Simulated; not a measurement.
Consider the formal exchange of groups at a Ge–Ga bond: `[F][Ga]([Cl])[GeH3]` + `C=NCF` → `C=N[CH](F)[GeH3]` + `[F][GaH][Cl]`.

Isolated molecules relaxed with PBE0-D4/def2-TZVP; ΔE leaves out vibrations. CCSD(T)/CBS is the MP2 limit (def2-TZVPP, def2-QZVPP) plus CCSD(T) − MP2 in def2-TZVPP, frozen cores. For Ga, Ge outer-core shells are correlated without core-valence functions, which leaves a few kJ/mol of doubt a bond. Scalar relativity is left out up to krypton. Each species was taken in one conformer, which may not be the lowest.

```json
{"species": "`[F][Ga]([Cl])[GeH3]`", "CCSD(T)/CBS(def2) energy (Eh)": "-4561.53177"}
{"species": "`C=NCF`", "CCSD(T)/CBS(def2) energy (Eh)": "-232.96675"}
{"species": "`C=N[CH](F)[GeH3]`", "CCSD(T)/CBS(def2) energy (Eh)": "-2310.26288"}
{"species": "`[F][GaH][Cl]`", "CCSD(T)/CBS(def2) energy (Eh)": "-2484.20089"}
```

**Question.** Work out ΔE.

**Answer.** ΔE = (-2310.26288) + (-2484.20089) − (-4561.53177) − (-232.96675) = 0.03475 Eh = +0.95 eV.

Largest T1 diagnostic among the species: 0.013.

In def2-TZVPP, CCSD(T) changes the Hartree–Fock value by −0.07 eV (the triples alone add −0.02 eV) and MP2 changes it by −0.10 eV. The D4 term adds −0.04 eV with B3LYP and −0.02 eV with PBE0; it sums over pairs of atoms, weighted by their polarisabilities, and B3LYP, whose exchange is more repulsive, gets the larger term.

B3LYP here is the variant with VWN-RPA as its local correlation; programs differ in this.

Wall times of runs on species here (4 to 11 atoms): PBE0-D4/def2-TZVPP single point (4 runs), 1.7 to 4.9 s each; MP2/def2-QZVPP single point (4 runs), 9 to 29 s each; CCSD(T)/def2-TZVPP single point (4 runs), 19 s to 3.6 min each; PBE0-D4/def2-TZVP vibrational analysis (3 runs), 40 s to 2.8 min each. They ran on 2 to 4 threads of Arm Neoverse V2 or Intel Xeon 6975P-C (where recorded). Some hosts were shared with other jobs. The program was a development build.
